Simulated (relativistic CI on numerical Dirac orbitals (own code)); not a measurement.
Computed by Dirac-Coulomb-Breit CI, KLI orbitals optimised for each configuration, model QED (radiative potential, 1s self-energy scaled to tabulated hydrogen-like ionisation energies), unscaled Slater integrals (own radial code, finite nucleus).

Configurations in the expansion (outside the closed core [Ar] 3d10): 4s2 4p6 4d, 4s2 4p6 4f, 4s2 4p5 4d2, 4s2 4p5 4d 4f, 4s 4p6 4d2, 4s 4p6 4d 4f, 4s2 4p6 5s, 4s2 4p6 5p, 4s2 4p6 5d, 4s2 4p5 4d 5s, 4p6 4d2 4f, 4s2 4p6 5f, 4s 4p6 4f 5s, 4s2 4p5 4d 5p, 4s2 4p6 5g, 4s2 4p5 4d 5d, 4s 4p6 4d 5s, 4p6 4d3, 4p5 4d4, 4p5 4d3 4f, 4p6 4d 4f2, 4p6 4f3, 4p5 4d2 4f2, 4p5 4d 4f3, 4p6 4f2 5s, 4s 4p6 4f2, 4s 4p5 4f3, 4s 4p6 4f 5p, 4s 4p5 4f2 5p, 4p6 4f2 5p. Double excitations out of closed p, d and f shells are left out; levels of such configurations are missing from the list, as are those of other unlisted configurations, and high levels can miss mixing partners. These lack a partner that the ground configuration has and come out too high: 4s2 4p5 4d 5s, 4s2 4p5 4d 5p, 4s2 4p5 4d 5d, 4s2 4p6 5d, 4s2 4p6 5f.

At this charge energies of transitions that change n are usually good to better than 1 %, and those within a shell (Δn = 0) to a few per cent.

Outline of the computed level scheme of Cm LX. Lowest level of each configuration: 4s2 4p6 4d 2D_3/2 at 0.000 eV; 4s2 4p5 4d2 4D°_3/2 at 235.706 eV; 4s2 4p6 4f 2F°_7/2 at 378.150 eV; 4s2 4p5 4d 4f 4G_5/2 at 583.216 eV.

Some strong electric-dipole decays among the lowest 45 levels: 4s2 4p6 4f 2F°_5/2 → 4s2 4p6 4d 2D_3/2 (4.2e+12 s⁻¹); 4s2 4p5 4d2 2D°_5/2 → 4s2 4p6 4d 2D_5/2 (3.5e+12 s⁻¹); 4s2 4p5 4d2 2P°_1/2 → 4s2 4p6 4d 2D_3/2 (3.0e+12 s⁻¹); 4s2 4p5 4d2 2P°_3/2 → 4s2 4p6 4d 2D_5/2 (2.6e+12 s⁻¹); 4s2 4p5 4d2 2D°_3/2 → 4s2 4p6 4d 2D_3/2 (2.4e+12 s⁻¹); 4s2 4p5 4d2 2F°_7/2 → 4s2 4p6 4d 2D_5/2 (2.0e+12 s⁻¹); 4s2 4p5 4d 4f 2H_9/2 → 4s2 4p5 4d2 2G°_7/2 (1.9e+12 s⁻¹); 4s2 4p5 4d 4f 4F_3/2 → 4s2 4p5 4d2 4D°_1/2 (1.4e+12 s⁻¹).

LS names give the leading component of a level, which can be under half, so a name can repeat, a term be missing and a line seem to break the LS rules.

The run behind this needed 16 s of wall time on one thread of Arm Neoverse V1. The host was shared with other jobs.
